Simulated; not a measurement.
One change: `[CH3][Ga]([F])[SH]` becomes `[CH3][Ga]([F])[F]`.

PBE0-D4/def2-TZVP geometries, multiplicity 1. Each molecule was computed in one conformer, which needn't be the lowest.

Scalar relativity is left out up to krypton.

| property | `[CH3][Ga]([F])[SH]` |
| --- | --- |
| HOMO–LUMO gap (PBE0/def2-TZVPP) / eV | 7.16 |
| size of the dipole moment (ωB97M-V/def2-TZVPP) / D | 3.34 |
| LUMO energy (ωB97M-V/def2-TZVPP) / eV | 0.99 |
| size of the dipole moment (B3LYP/def2-TZVPP) / D | 3.37 |
| HOMO–LUMO gap (PBE/def2-TZVPP) / eV | 5.14 |
| HOMO energy (PBE0/def2-TZVPP) / eV | -7.87 |

Task: Give the same properties after the change, and the shifts. (Estimate.)

Result: Computed: 
```tsv
property	`[CH3][Ga]([F])[F]`	shift
HOMO–LUMO gap (PBE0/def2-TZVPP) / eV	8.85	1.69
size of the dipole moment (ωB97M-V/def2-TZVPP) / D	3.48	0.14
LUMO energy (ωB97M-V/def2-TZVPP) / eV	0.96	-0.03
size of the dipole moment (B3LYP/def2-TZVPP) / D	3.55	0.18
HOMO–LUMO gap (PBE/def2-TZVPP) / eV	6.41	1.27
HOMO energy (PBE0/def2-TZVPP) / eV	-9.61	-1.74
```

With PBE0 the HOMO falls by 1.74 eV and the LUMO falls by 0.05 eV, so the gap widens by about 1.69 eV. PBE moves the HOMO by -1.47 eV and ωB97M-V by -1.82 eV. Dipoles are sizes alone; their direction can turn.

B3LYP here is the variant with VWN-RPA as its local correlation; programs differ in this.

Positive LUMOs are unbound, so they and the gaps depend on the basis.

Wall-clock times of runs on species here (7 to 8 atoms): PBE0-D4/def2-TZVPP single point (2 runs), 2.4 to 3.3 s each; B97M-V/def2-TZVPP single point (2 runs), 8 to 8.5 s each; wB97M-V/def2-TZVPP single point (2 runs), 9 to 11 s each; PBE0-D4/def2-TZVP relaxation (2 runs), 21 to 90 s each; PBE0-D4/def2-TZVP vibrational analysis (2 runs), 89 to 93 s each. They ran on 4 threads of Arm Neoverse V1 (where recorded). Some hosts were shared, and the program was a development build.
